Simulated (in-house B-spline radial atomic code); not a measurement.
Whole-atom quantities along the 97-electron series, configuration [Rn] 5f11. Breit and QED terms are first order and not part of the total energy; the density at the nucleus is averaged over the nuclear charge. Computed with a B-spline radial code for spherical atoms: Dirac-Hartree-Fock, average of the configuration, finite nuclei.

For ions that NIST doesn't list, the configuration is carried over from the isoelectronic series.

```
  ion    Z  E/Z² (Eh)  Σ<r²> (bohr²)  n(0)/Z³ (bohr⁻³)  Lamb diamagnetic shielding (ppm)  repulsion over attraction  Breit energy (eV)  vacuum polarisation (eV)  Dirac less non-relativistic energy (Eh)
Rg14+  111    -3.7425         24.245            19.425                             20180                    0.11814            2025.86                    -738.7                                 -6097.84
Cn15+  112    -3.7674          23.15            20.616                             20587                    0.11668            2100.11                   -789.81                                 -6393.88
Fl17+  114    -3.8183         21.194            23.292                           21437.9                    0.11371            2256.65                   -904.14                                 -7027.87
Mc18+  115    -3.8444         20.315            24.848                           21884.5                     0.1122            2339.26                   -968.45                                  -7367.8
Lv19+  116    -3.8708         19.495            26.443                           22344.3                    0.11068             2424.8                  -1037.23                                 -7722.87
Ts20+  117    -3.8977         18.726            28.221                           22820.6                    0.10914            2513.62                  -1111.88                                 -8095.27
Og21+  118    -3.9251         18.004            30.141                           23313.6                    0.10758             2605.8                   -1192.5                                 -8485.35
```

**Question.** With what power of Z does the column «vacuum polarisation (eV)» change over this range?

**Answer.** A fit of the logarithm of its size against log Z from Z = 111 to 118 has slope 7.82.

Run times: 14 timed runs behind this needed 0.08 to 2.5 s of wall time each (median 0.73 s), on one thread (processor not recorded).
